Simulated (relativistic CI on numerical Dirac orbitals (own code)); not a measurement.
## Crystal-field levels of Sg4+, 6d2

Calculated by Dirac-Coulomb-Breit CI, orbitals from a KLI potential per configuration, model QED (radiative potential, 1s self-energy scaled to tabulated hydrogen-like ionisation energies), valence Slater integrals scaled by 0.8, one configuration in a parametric crystal field (own radial code).

Field parameters in Wybourne normalisation: D3d B²₀ = −7Dσ, B⁴₀ = −14Dq − 21Dτ, B⁴₃ = −14√(10/7) Dq; D4h B²₀ = −7Ds, B⁴₀ = 21(Dq − Dt), B⁴₄ = 21√(5/14) Dq; Oh B⁴₀ = 21Dq, B⁴₄ = √(5/14) B⁴₀. The field is a parameter set, without covalency.

S and J are read from ⟨S²⟩ = S(S + 1) and ⟨J²⟩ = J(J + 1) of each level; they are not fictitious spins.

D4h, 10Dq = 21100, Ds = 1320, Dt = 410 cm⁻¹, the lowest 16 levels:

```
E (cm⁻¹)  Degeneracy  Irrep     S     J
     0.0           1     A1  0.94  2.27
     873           1     B1  0.91  2.32
    1053           2      E  0.92  2.40
    1993           1     B2  0.88  2.39
    9861           2      E  0.99  3.14
   10708           1     A2  0.99  3.22
   10752           1     A1  0.88  2.93
   13807           1     B2  0.52  3.20
   15601           1     B1  0.36  2.91
   15756           2      E  0.51  3.23
   17775           1     A1  0.33  2.94
   22559           1     B1  0.99  3.05
   24006           2      E  0.87  2.62
   24148           1     A1  0.89  3.05
   24540           1     A2  0.99  2.35
   25886           2      E  0.85  3.59
```

D3d, 10Dq = 30900, Dσ = -280, Dτ = -150 cm⁻¹, the lowest 10 levels:

| E (cm⁻¹) | Degeneracy | Irrep | S | J |
| --- | --- | --- | --- | --- |
| 0.0 | 2 | E | 0.94 | 2.46 |
| 258 | 1 | A1 | 0.93 | 2.53 |
| 1061 | 2 | E | 0.91 | 2.51 |
| 8612 | 2 | E | 0.99 | 3.20 |
| 9135 | 1 | A1 | 0.88 | 3.11 |
| 9407 | 1 | A2 | 1.00 | 3.21 |
| 13976 | 2 | E | 0.30 | 3.22 |
| 15573 | 1 | A1 | 0.28 | 3.23 |
| 15874 | 2 | E | 0.24 | 3.08 |
| 28113 | 1 | A1 | 0.43 | 3.08 |

Oh, 10Dq = 24700 cm⁻¹, the lowest 10 levels:

```tsv
E (cm⁻¹)	Degeneracy	Irrep	S	J
0.0	2	E	0.93	2.39
727	3	T2	0.92	2.47
9040	3	T1	0.99	3.19
9364	1	A1	0.88	3.05
14640	3	T2	0.35	3.23
15747	2	E	0.26	3.01
27244	1	A1	0.58	3.08
28023	1	A2	1.00	3.00
29694	3	T2	0.93	2.82
31144	3	T1	0.95	3.30
```

D4h, 10Dq = 15600, Ds = 300, Dt = 370 cm⁻¹, the lowest 10 levels:

```tsv
E (cm⁻¹)	Degeneracy	Irrep	S	J
0.0	1	B1	0.94	2.19
344	1	A1	0.92	2.22
1121	2	E	0.90	2.29
1173	1	B2	0.90	2.31
10129	1	A2	0.99	3.18
10519	2	E	0.99	3.12
11050	1	A1	0.87	2.71
14206	2	E	0.69	3.21
14374	1	B2	0.68	3.12
16673	1	A1	0.37	2.85
```

D3d, 10Dq = 35650, Dσ = 860, Dτ = 310 cm⁻¹, the lowest 16 levels:

| E (cm⁻¹) | Degeneracy | Irrep | S | J |
| --- | --- | --- | --- | --- |
| 0.0 | 2 | E | 0.95 | 2.52 |
| 1026 | 2 | E | 0.92 | 2.58 |
| 1283 | 1 | A1 | 0.85 | 2.61 |
| 7592 | 1 | A2 | 1.00 | 3.20 |
| 9881 | 1 | A1 | 0.87 | 3.09 |
| 10147 | 2 | E | 0.95 | 3.20 |
| 12226 | 1 | A1 | 0.41 | 3.30 |
| 14555 | 2 | E | 0.33 | 3.15 |
| 18088 | 2 | E | 0.19 | 3.16 |
| 29607 | 1 | A1 | 0.34 | 3.03 |
| 39244 | 1 | A2 | 1.00 | 3.00 |
| 40156 | 1 | A1 | 0.97 | 2.94 |
| 40270 | 2 | E | 0.98 | 2.82 |
| 41120 | 2 | E | 0.97 | 3.20 |
| 43952 | 2 | E | 0.94 | 3.28 |
| 44180 | 1 | A2 | 0.96 | 3.36 |

The free-ion ground term has S = 1. Every field shown keeps that spin.

Levels of this model without a field, named by their leading LS term (the scale mimics covalency, so terms lie below those of the real free ion): 3F_2 0, 3F_3 11008, 3P_0 12461, 3P_2 17841, 3F_4 17892, 3P_1 19740, 1G_4 28959, 3P_2 31751 cm⁻¹.
